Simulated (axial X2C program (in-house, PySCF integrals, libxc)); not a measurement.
# TiAt⁺: from the spin-free to the two-component result

Calculated with an in-house relativistic program for diatomic molecules. Spin-free means the one-electron spin-free X2C Hamiltonian; two-component (2c) means X2C with spin–orbit coupling and atomic mean-field two-electron Coulomb and Gaunt terms, so the difference of the two also holds small scalar two-electron terms. Basis: At dyall-v2z [10s12p9d5f], Ti dyall-v2z [7s8p5d2f] (cores contracted in-house); Gaussian nuclei, density fitting, unrestricted open shells. Masses: At 209.987 u, Ti 47.948 u.

Spin-free state: M_S = 1, Λ = 2 (beyond evenly filled blocks: σα, δ+α); fragments At + Ti+.

```csv
level,Re (Å),ωe (cm⁻¹),De (eV),μ (D)
PBE0,2.576,281.1,2.991,10.60
PBEsol,2.546,286.0,3.653,9.09
TPSS,2.576,277.1,3.272,9.75
```

Dipoles are positive if Ti is the positive end and refer to the centre of mass.

Two-component determinant lowest at the distance of the search:

Ω = 1 (⟨Sz⟩ = -1.02, ⟨Lz⟩ = 2.02 at PBE0); fragments At + Ti+.

```json
{"level": "PBE0", "Re (Å)": "2.605", "ωe (cm⁻¹)": "261.5", "μ (D)": "10.10"}
{"level": "PBEsol", "Re (Å)": "2.576", "ωe (cm⁻¹)": "264.7", "μ (D)": "8.67"}
{"level": "TPSS", "Re (Å)": "2.605", "ωe (cm⁻¹)": "257.7", "μ (D)": "9.33"}
```

(1) From the two tables, how do the constants change at the PBE0 level (2c against spin-free)?

Occupations by symmetry block were frozen at the best pattern of an incomplete PBE0 search. De is counted from the lowest determinant-based energies of the atoms at the same level, without counterpoise correction. De is not given where an atomic determinant may have missed its ground term or J level, or where the truncated virtual space spoils (T). Density functionals use the spin component along the axis (collinear). PBE0 can misorder states that lie within some tenths of an eV, so this need not be the ground state of the molecule. The nearest other spin-free determinant of the search, M_S = 1, Λ = 3, lies 0.22 eV up at the distance of the search. Without a current term, density functionals place determinants with orbital angular momentum somewhat too high. With several unpaired electrons one determinant need not be a pure state. At some level and bond length an empty orbital lies below a filled one. The determinant is spin-polarised beyond a pure state at some levels (its spin-free form has ⟨S²⟩ too high), which makes Re and μ there less reliable.

Answers

(1) At the PBE0 level Re rises by 0.029 Å and ωe decreases by 19.6 cm⁻¹.

Timing: 6 timed runs behind this (inputs of 2 atoms) took 7.3 to 22 s of wall time each (median 14 s), on one thread of Arm Neoverse N1. The hosts were shared, so the times are rough.
